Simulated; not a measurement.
Basis sets compared for Zn(iPr)2 (C₆H₁₄Zn). Total charge 0; singlet. Geometry r2SCAN-D4/def2-SVP. The program on 4 threads of Arm Neoverse V2 on a shared host; times are rough, and most runs start from earlier orbitals.

```xyz
21

C     0.225    0.121   -1.949
C     1.689   -0.070   -2.354
C    -0.340    1.431   -2.505
C    -0.231   -0.120    1.945
C     0.347   -1.425    2.501
C    -1.694    0.063    2.361
Zn   -0.007    0.000   -0.002
H    -0.362   -0.715   -2.382
H     2.100   -1.036   -2.016
H     2.338    0.722   -1.940
H     1.815   -0.033   -3.455
H    -0.236    1.484   -3.607
H    -1.411    1.562   -2.277
H     0.189    2.312   -2.100
H     0.353    0.721    2.372
H     1.417   -1.550    2.264
H    -0.180   -2.310    2.102
H     0.251   -1.475    3.604
H    -1.811    0.028    3.462
H    -2.113    1.025    2.022
H    -2.340   -0.735    1.953
```

Another isomer (singlet) lies 0.54 eV lower at PBE0-D4/def2-TZVP; other spin states weren't run for this one.

Binding counts from free atoms (C triplet, Zn singlet, H doublet) in the same basis, without a counterpoise term.

```json
{"level": "PBE-D4/def2-SVP", "functions": "185", "energy (Eh)": "-2015.4112", "HOMO (eV)": "-4.98", "LUMO (eV)": "-0.34", "binding per atom (eV)": "3.98", "wall time": "2.6 s"}
{"level": "PBE0-D4/def2-SVP", "functions": "185", "energy (Eh)": "-2015.4887", "HOMO (eV)": "-6.09", "LUMO (eV)": "0.38", "binding per atom (eV)": "3.94", "wall time": "4.2 s"}
```

Question: Estimate the rows for PBE-D4/def2-TZVP (with forces), PBE0-D4/def2-TZVP.

Answer: 
```
                         level  functions  energy (Eh)  HOMO (eV)  LUMO (eV)  binding per atom (eV)  wall time
PBE-D4/def2-TZVP (with forces)        318   -2015.9295      -5.10      -0.84                   3.93        6 s
             PBE0-D4/def2-TZVP        318   -2015.9900      -6.15      -0.10                   3.89       14 s
```
